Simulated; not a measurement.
Reactions of trichlorosilane, Cl3HSi.

Gas-phase electronic energies from the program, PBE0-D4/def2-TZVP geometries. CCSD(T)/CBS adds triple-zeta CCSD(T) − MP2 to the extrapolated MP2 energy (def2 sets, frozen cores). This one scheme is used for every species, atoms too. DFT in def2-TZVPP. No spin–orbit coupling; open shells (•) take unrestricted orbitals. Elements past krypton have def2 core potentials. For I outer-core shells are correlated without core-valence functions, so the limit isn't a true one: a few kJ/mol of doubt a bond, and 10 to 20 or more in all where bonds break to atoms. One conformer a species, not always the lowest.

```tsv
reaction	CCSD/CBS(def2) (eV)	ωB97M-V (eV)	CCSD(T)/CBS(def2) (eV)
`Cl[SiH](Cl)Cl` + CH₃OH → `CO[SiH](Cl)Cl` + HCl	-0.23	-0.21	-0.22
`Cl[SiH](Cl)Cl` + `C=C[SiH2]N` → `C=C[SiH2]N[SiH](Cl)Cl` + HCl	0.15	0.16	0.13
`Cl[SiH](Cl)Cl` + `O[SiH2]S` → `O[SiH2]S[SiH](Cl)Cl` + HCl	0.29	0.27	0.25
`Cl[SiH](Cl)Cl` + `C=C` → `C=C[SiH](Cl)Cl` + HCl	0.88	0.89	0.87
`Cl[SiH](Cl)Cl` + `F[SiH2][SiH](F)S` → `S[Si](Cl)(Cl)Cl` + `F[SiH2][SiH2]F`	0.17	0.17	0.16
`Cl[SiH](Cl)Cl` + `[OH]`• → `Cl[Si](Cl)Cl`• + H₂O	-1.16	-1.16	-1.24
`Cl[SiH](Cl)Cl` + `NBCN` → `NC[SiH](Cl)Cl` + `NBCl`	-0.02	-0.05	-0.04
`Cl[SiH](Cl)Cl` + CH₃NH₂ → `NC[SiH](Cl)Cl` + HCl	1.00	0.98	0.98
`Cl[SiH](Cl)Cl` + H• → `Cl[Si](Cl)Cl`• + H₂	-0.52	-0.50	-0.53
`Cl[SiH](Cl)Cl` + HI → `Cl[SiH](Cl)I` + HCl	0.15	0.21	0.14
```

Largest T1 diagnostic: 0.012, for `F[SiH2][SiH](F)S`.

Wall-clock times of runs on species here (2 to 14 atoms): PBE0-D4/def2-TZVPP single point (23 runs), 0.05 to 6.5 s each on 2 to 4 threads, plus one NVIDIA H100 GPU for 2 of the runs; PBE0-D4/def2-TZVP vibrational analysis (19 runs), 0.15 s to 5.3 min each on 2 to 4 threads. They ran on various AMD EPYC, Arm Neoverse and Intel Xeon processors (where recorded). Some hosts and some GPUs were shared, so the times are rough. The program was a development build.
